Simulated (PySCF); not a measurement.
CH₃Si, charge +1, multiplicity 1. Atoms are numbered in the order given.

```xyz
5

C      0.0000     0.0000    -1.0466
Si     0.0000     0.0000     0.7575
H      0.8912     0.5145    -1.4416
H     -0.8912     0.5145    -1.4416
H      0.0000    -1.0291    -1.4416
```
Charge +1, spin multiplicity 1.

Geometry optimised at PBE0-D3(BJ)/def2-TZVP. The multiplicity is an assumed one; other spin states were not compared. The isomer is the one that the SMILES or the coordinates give; other isomers of the formula were not compared.

Level of theory: CAM-B3LYP/def2-TZVPD (PySCF).

Mulliken values depend strongly on the basis, most of all with diffuse functions as here. ESP charges are fitted to the potential on shells at 1.4 to 2.0 van der Waals radii. Atomic charges (e):

| atom | Mulliken | IAO | ESP fit | meta-Löwdin |
|---|---|---|---|---|
| C1 | -0.84 | -0.81 | -0.09 | -0.64 |
| Si2 | 0.80 | 1.12 | 0.74 | 1.04 |
| H3 | 0.35 | 0.23 | 0.12 | 0.20 |
| H4 | 0.35 | 0.23 | 0.12 | 0.20 |
| H5 | 0.35 | 0.23 | 0.11 | 0.20 |
